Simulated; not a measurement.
Saddle point of C2H7AlO2, singlet (C₂H₇AlO₂ ([CH3][CH2][Al]([OH])[OH]) → AlHO₂ ([O][Al][OH]) + C₂H₆ (CC); bonds formed: C2–H5; bonds broken: Al1–C2, O4–H5), PBE0-D4/def2-TZVP structure:

```
atom    x (Å)    y (Å)    z (Å)
 Al1  -0.3366   1.4327   0.4349
  C2   0.5308  -0.1809  -0.6886
  C3  -0.1460  -1.4852  -0.2793
  O4  -1.0966   1.9819  -0.8965
  H5  -0.2869   0.7658  -1.1078
  O6   0.1292   1.3225   2.0445
  H7   0.9511  -0.2414  -1.6961
  H8   1.4174   0.0270  -0.0648
  H9   0.5196  -2.3436  -0.3981
 H10  -0.4648  -1.4723   0.7675
 H11  -1.0349  -1.6630  -0.8880
 H12  -0.1823   1.8564   2.7724
```

Energies are electronic, without zero-point energy. Barriers and step energies count from the start structure reached by relaxing down the imaginary mode; all methods use the PBE0-D4 structures, on which another method's saddle can fall below an end. Program: an electronic-structure code. Basis: def2-TZVPP, with def2-QZVPP for the basis limit. Cores are frozen in the correlated methods. B3LYP uses VWN-RPA correlation. Extrapolation: Hartree–Fock as exp(−7.88 √X), correlation as X^−2.97.

```tsv
method	barrier (kcal/mol)	step energy (kcal/mol)
SPW92	?	51.13
PBE-D4	59.10	48.11
BLYP-D4	61.44	46.06
r2SCAN-D4	63.02	51.70
B97M-V	67.24	52.80
PBE0-D4	?	54.69
B3LYP-D4	66.90	51.85
r2SCAN0-D4	?	56.49
BHLYP-D4	74.61	58.41
CAM-B3LYP-D4	69.03	54.85
wB97X-V	69.23	55.48
wB97M-V	68.58	54.58
B2PLYP	66.66	51.20
PBE-QIDH	68.56	55.87
RPA on PBE	67.16	50.50
HF	86.62	64.42
MP2	65.52	51.10
CCSD	72.35	56.01
CCSD(T)	68.69	53.29
```

Q: Fill in the withheld barriers. (An estimate is asked for; the value comes from the calculation.)

A: The calculation gives: PBE0-D4 66.04; r2SCAN0-D4 68.22; SPW92 55.89 kcal/mol. Each is the energy of the saddle less that of the start structure, by the same method.

For comparison, the barrier by CCSD(T) at an estimated basis limit (MP2 extrapolated from triple and quadruple zeta, plus CCSD(T) − MP2 in triple zeta) is 68.45 kcal/mol.

T1 diagnostic: at most 0.020.

Labels in which every atom is bracketed show which atoms are joined, not bond orders.

For scale, one of the runs: CCSD(T)/def2-TZVPP, 264 basis functions, launched by `dft run in.yaml --threads 8 --pin off --events-out ev --progress --plain --max-ram 19148MiB`. Time: 120 s of wall clock on 8 CPU threads of an Arm Neoverse V1; the host was shared. Peak host memory: 6.6 GiB.
